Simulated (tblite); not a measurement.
Compound: C5H7NOSi.
Cartesian coordinates in Å at the GFN2-xTB level; atoms count from 1:
```xyz
15
C5H7NOSi angstrom
O      2.480   -1.840    0.132
C      2.659   -0.667   -0.065
N      1.712    0.298   -0.163
C      0.328    0.138   -0.050
C     -0.336   -1.009    0.176
Si    -2.178   -0.651    0.249
C     -1.809    1.176   -0.075
C     -0.490    1.344   -0.191
H      3.673   -0.237   -0.193
H      2.024    1.244   -0.332
H      0.174   -1.947    0.292
H     -2.779   -0.868    1.565
H     -2.957   -1.264   -0.828
H     -2.501    1.996   -0.162
H     -0.005    2.295   -0.377
```

Calculated harmonic vibrations of the isolated species, GFN2-xTB (tblite), most abundant isotopes, no scaling. The method is semi-empirical: single wavenumbers can be off by several per cent or more. Modes of hydrogen on silicon can be 10 to 20 % off. One conformer, not necessarily the lowest.

Harmonic wavenumbers (cm⁻¹): 57.6, 145.2, 164.4, 242.1, 312.8, 333.5, 432.9, 477.5, 497.4, 554.5, 573.3, 581.4, 617.2, 736.7, 752.3, 773.5, 781.2, 785.5, 843.3, 908.5, 918.2, 933.2, 1093.0, 1116.3, 1197.6, 1207.9, 1317.7, 1400.5, 1415.7, 1569.7, 1619.8, 1764.3, 2250.4, 2254.6, 2742.0, 3031.0, 3103.7, 3146.4, 3415.1.

A = 4103, B = 1094, C = 872.9 MHz; mass 125.030 u (most abundant isotopes); point group Cs, symmetry number 1.

Q: Zero-point energy?

A: ½Σν̃ = 23034 cm⁻¹ = 65.86 kcal/mol.

Q: Give the ideal-gas entropy at 400 K and 1 bar in the rigid-rotor, harmonic-oscillator model (classical rotation).

A: Translation 41.87, rotation 29.67, vibration 29.24: S = 100.8 cal/(mol K).

Q: And Cp and H(400 K) − H(0)?

A: Cp = 42.50 cal/(mol K), of which vibrations give 34.56 (their classical limit is 39 R = 77.5); H(400 K) − H(0) = 9.78 kcal/mol without the zero-point energy, 6.60 from vibrations.

Q: What must be added to the electronic energy to get the Gibbs energy at 400 K and 1 bar?

A: ZPE + [H(400 K) − H(0)] − T·S = 65.86 + 9.78 − 40.31 = 35.33 kcal/mol.

Q: Blend soft modes into free rotors: weight 1/[1 + (100 cm⁻¹/ν̃)⁴] for the oscillator and the rest for a rotor with moment μB/(μ + B), μ = h/(8π²ν), B = 10⁻⁴⁴ kg m². What vibrational entropy results?

A: 27.82 cal/(mol K) in place of 29.24, which changes −T·S at 400 K by +0.57 kcal/mol.

Q: Which modes carry the vibrational entropy at 400 K?

A: 57.6 cm⁻¹: 5.12; 145.2 cm⁻¹: 3.30; 164.4 cm⁻¹: 3.06; 242.1 cm⁻¹: 2.32; 312.8 cm⁻¹: 1.85; 333.5 cm⁻¹: 1.74 cal/(mol K); the other 33 give 11.84 together.

Q: How do the functions run with temperature in this model?

A: 
```csv
T (K),S (cal/(mol K)),Cp (cal/(mol K)),H − H(0) (kcal/mol),G − H(0) (kcal/mol),ln q(vib)
50,56.5,10.6,0.45,-2.38,0.24
100,65.0,14.6,1.08,-5.43,0.86
298.15,89.6,34.0,5.87,-20.83,4.33
373.15,97.9,40.4,8.67,-27.86,5.85
500,111.0,49.1,14.38,-41.13,8.50
750,133.3,60.5,28.21,-71.75,13.63
1000,151.7,67.6,44.28,-107.45,18.40
```

q(vib) and H(0) count from the zero-point level.

Hindered rotation and anharmonicity are outside this model. Other conformers, if any are populated, would add a mixing term that is left out.

The GFN2-xTB harmonic vibrations run behind this (15 atoms in its input) needed 0.82 s on one thread of Arm Neoverse N1. The host was shared with other jobs.
